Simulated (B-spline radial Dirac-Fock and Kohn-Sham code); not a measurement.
Magnetic form factor of the 4d shell of Hs⁶⁵⁺

System: hassium as Hs⁶⁵⁺, configuration [Kr] 4d7 (predicted ground configuration).

Method: configuration-average Dirac-Fock orbitals. Computed with a radial B-spline solver. ⟨j_K⟩ is the integral of the 4d radial density with the spherical Bessel function j_K(4πsr), s = sin θ/λ.

```csv
s (Å⁻¹),⟨j0⟩,⟨j2⟩,⟨j4⟩
0,1.0000,0.0000,0.0000
0.05,0.9987,0.0005,0.0000
0.06,0.9981,0.0008,0.0000
0.08,0.9966,0.0013,0.0000
0.1,0.9948,0.0021,0.0000
0.12,0.9925,0.0030,0.0000
0.15,0.9882,0.0047,0.0000
0.18,0.9831,0.0067,0.0000
0.23,0.9725,0.0109,0.0000
0.28,0.9596,0.0161,0.0001
0.34,0.9409,0.0234,0.0002
0.42,0.9110,0.0350,0.0005
0.52,0.8665,0.0520,0.0010
0.64,0.8040,0.0752,0.0023
0.78,0.7215,0.1047,0.0048
0.96,0.6063,0.1431,0.0102
1.18,0.4625,0.1853,0.0205
1.46,0.2942,0.2226,0.0395
```

Radial moments of the shell: ⟨r²⟩ = 0.07127, ⟨r⁴⟩ = 0.007422, ⟨r⁶⟩ = 0.001009 in powers of bohr.
